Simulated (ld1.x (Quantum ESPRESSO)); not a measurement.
**Al (Z = 13): excitation energies, all-electron against ultrasoft**

Al, ultrasoft, made with ld1.x (Quantum ESPRESSO) 7.5 (LDA (PZ), scalar-relativistic). Core [He], reference 2s2 2p6 3s2 3p1. Waves: 2s (bound): rcut 1.00, rcutus 1.20 bohr; 3s (bound): rcut 1.00, rcutus 1.20 bohr; 2p (bound): rcut 1.00, rcutus 1.25 bohr; 3p (bound): rcut 1.00, rcutus 1.25 bohr; 3d channel at 0.05 Ry: rcut 0.80, rcutus 0.95 bohr; 3d channel at 2.05 Ry: rcut 0.80, rcutus 0.95 bohr. Local part: all-electron potential smoothed inside 0.75 bohr (lloc = -1). Core correction: Bessel-smoothed model core, default radius (core density twice the valence density). Augmentation charge: PSQ, radius 0.90 bohr.

Energies are relative to the spin-unpolarised reference configuration 2s2 2p6 3s2 3p1; without spin polarisation the order of configurations can differ from experiment. Spin-polarised rows fill each open shell by Hund’s rule, majority spin first.

Its overlap operator is not positive definite in a basis up to 400 Ry (lowest eigenvalue s -0.15, p -0.04), so the file is unfit for use: the generalised eigenproblem breaks down once the basis is large enough, and its test numbers describe a broken file.

```
           valence configuration  charge  ΔE all-electron (eV)  error AE − PS (meV)
                 2s2 2p6 3s2 3p0      +1                 5.847                 -262
                 2s2 2p6 3s1 3p0      +2                25.224                 -235
                 2s2 2p6 3s0 3p0      +3                53.659                 -200
               2s2 2p6 3s2 3p0.5    +0.5                 2.125                  -23
               2s2 2p6 3s2 3p1.3    -0.3                -0.598                 -2.1
                 2s1 2p6 3s2 3p1      +1               120.041                 -905
                 2s2 2p6 3s1 3p1      +1                11.666                  -58
2s2 2p6 3s2 3p1 (spin-polarised)       0                -0.136                 +131
2s2 2p6 3s1 3p0 (spin-polarised)      +2                24.797                 -238
```

These tests converged, but a pseudo level misses the all-electron one widely, so the file describes the atom poorly there or has found another state: 2s2 2p6 3s0 3p0: empty 3p by 2.8 eV.

The ghost test of this file was not conclusive.

The calculation behind this took 1.7 s on one thread (processor not recorded).
